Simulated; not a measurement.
ClH$_{2}$O$_{3}$Si (`[O][Si](O)(O)Cl`) radical. The species carries charge 0 and has multiplicity 2.

```xyz
7

O    -0.892   -1.680    0.173
Si   -0.275   -0.167   -0.021
O    -0.634    0.790    1.229
O     1.335   -0.097   -0.216
Cl   -1.282    0.319   -1.726
H     0.018    1.443    1.487
H     1.730   -0.608   -0.925
```

Question: List the harmonic frequencies (cm⁻¹, unscaled) at PBE0-D4/def2-TZVP. (Estimate.)

Answer: Computed: 140, 182, 238, 299, 309, 319, 343, 549, 804, 821, 832, 988, 1017, 3920, 3922.

Question: Is this a minimum?

Answer: Yes, all 15 modes are real.

Question: Give the ideal-gas thermochemistry at 298.15 K and 1 bar (rigid rotor, harmonic oscillator; point group C1, symmetry number 1).

Answer: Zero-point energy 87.8 kJ/mol; H(298) − E = 107.8 kJ/mol; entropy 343.0 J/(mol·K), of which translation 167.9, rotation 112.7, vibration 56.7, electronic 5.8; G(298) − E = 5.5 kJ/mol.

Question: And at 400, 500, 600, 800 and 1000 K?

Answer: 
```tsv
T (K)	H − E (kJ/mol)	S (J/mol/K)	G − E (kJ/mol)
400	118.6	374.2	-31.0
500	130.3	400.1	-69.8
600	142.6	422.5	-110.9
800	168.4	459.7	-199.3
1000	195.4	489.7	-294.3
```

Wall times of runs on this molecule (7 atoms): PBE0-D4/def2-TZVP vibrational analysis, 80 s; PBE0-D4/def2-TZVP relaxation, 81 s. They ran on one NVIDIA H100 GPU, with 2 threads of AMD EPYC 7R13. The hosts and some GPUs were shared, so the times are rough. The program was a development build.
